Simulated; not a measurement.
Effect of the nuclear size on neutral moscovium, [Rn] 5f14 6d10 7s2 7p3. Calculated with a radial shooting solver on a logarithmic mesh with Libxc functionals: Dirac Kohn-Sham, exchange-only LDA, spin-unpolarised, spherical densities, finite nucleus; open shells are shared between the two j in proportion to 2j + 1; Fermi nuclear charge, rms radius 6.1 fm. The rms radius is varied about that value; shifts are against it.

rms radius (fm)  total energy shift (eV)  density at nucleus (e/bohr^3)  1s1/2 shift (meV)  2s1/2 shift (meV)  6s1/2 shift (meV)  6p1/2 shift (meV)  7s1/2 shift (meV)  7p1/2 shift (meV)  7p3/2 shift (meV)
4.9683                             -1280                      5.632e+07            -449000             -99600               -539              -86.7              -76.3              -5.89               3.10
5.4993                              -684                       5.09e+07            -239000             -53000               -287              -46.3              -40.6              -3.15               1.65
6.1036                                 0                      4.587e+07              0.000              0.000              0.000              0.000              0.000              0.000              0.000
6.3722                               304                      4.394e+07             107000              23500                127               20.7               18.0               1.41             -0.738
7.3487                              1410                       3.81e+07             494000             109000                590               96.4               83.2               6.57              -3.43

Slopes of the eigenvalues against <r^2> in GHz/fm^2, as finite differences over the two radii next to the reference (eigenvalue slopes, not the field-shift constants of lines): 1s1/2 8070000, 2s1/2 1790000, 6s1/2 9670, 6p1/2 1560, 7s1/2 1370, 7p1/2 106, 7p3/2 -55.8.

Time and hardware: 5 timed runs behind this took 0.36 to 0.37 s of wall time each (median 0.36 s), on one thread (processor not recorded).
